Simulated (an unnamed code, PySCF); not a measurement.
C2H6AlFO2 (SMILES C[O][Al]([F])[O]C), singlet, at a GFN2-xTB geometry (such geometries of metal compounds can be far from the true shape), with bond 11-9 at 1.8 times its length. Base run: CASSCF(4,4)/6-31G in PySCF.

Here is a job for PySCF.
```python
from pyscf import gto, scf, mcscf
import numpy

mol = gto.M(
    atom='''
Al    0.22841674    0.27798040    0.26759623
F     0.96172090    1.43733807    1.17979560
O    -0.97606900    0.60991710   -0.80692022
C    -1.88285717    1.40977456   -1.51463594
H    -1.77646261    2.46296550   -1.24864820
H    -1.70138608    1.29344416   -2.58602869
H    -2.90109723    1.08622977   -1.28501146
O     0.79276264   -1.24695326    0.51504863
C     0.82954362   -2.62808812    0.28939755
H     0.09838267   -2.93042025   -0.46224617
H     2.62816140   -3.13030544   -0.32905869
H     0.61321418   -3.14873867    1.22561570
''',
    basis='6-31g',
    verbose=4,
)

mf = scf.RHF(mol)
mf.kernel()
mc = mcscf.CASSCF(mf, 4, 4)
mc.fix_spin_(ss=0.0)
mc.kernel()
occ = numpy.linalg.eigvalsh(mc.fcisolver.make_rdm1(mc.ci, mc.ncas, mc.nelecas))[::-1]
ss = mc.fcisolver.spin_square(mc.ci, mc.ncas, mc.nelecas)[0]
print('natural occupations', occ.round(4), ' <S^2>', round(ss, 4))
```

Programs used: unnamed code, PySCF; a row that names a program was run with it.

Variants of this job, named by their change:

| change | ΔE vs base (mEh) | natural occupations | <S^2> of the state | outcome |
|---|---|---|---|---|
| base | 0.000 | 1.99 1.80 0.20 0.01 | 0.00 | converged |
| code = unnamed; correction = SC-NEVPT2, all electrons | -551.0 | - | - | converged |
| solver = newton | 0.000 | 1.99 1.80 0.20 0.01 | 0.00 | converged |
| code = unnamed | -6.497 | - | - | converged |
| active space = 10 electrons, 8 orbitals | - | - | - | not converged |
| state_average = 2 states | 21.673 | - | - | converged |
| active space = 2 electrons, 3 orbitals | ___ | ___ | 0.00 | converged |
| fix_spin_ = off | 0.000 | 1.99 1.80 0.20 0.01 | 0.00 | converged |
| active space = 6 electrons, 6 orbitals | ___ | ___ | 0.00 | converged |
| active space = 6 electrons, 8 orbitals | ___ | ___ | 0.00 | converged |
| orbitals = fixed (CASCI) | 52.695 | 2.00 1.94 0.06 0.00 | 0.00 | converged |

Fill in the missing entries.


- active space = 2 electrons, 3 orbitals, ΔE vs base (mEh): 13.265
- active space = 2 electrons, 3 orbitals, natural occupations: 1.80 0.20 0.00
- active space = 6 electrons, 6 orbitals, ΔE vs base (mEh): -30.760
- active space = 6 electrons, 6 orbitals, natural occupations: 1.98 1.98 1.80 0.20 0.02 0.02
- active space = 6 electrons, 8 orbitals, ΔE vs base (mEh): -32.506
- active space = 6 electrons, 8 orbitals, natural occupations: 1.98 1.98 1.80 0.20 0.02 0.02 0.00 0.00

Active orbitals are taken around the Fermi level unless the row says otherwise; CASSCF can end in different local minima, and two programs can end on different orbitals. State-averaged rows give the lowest state.
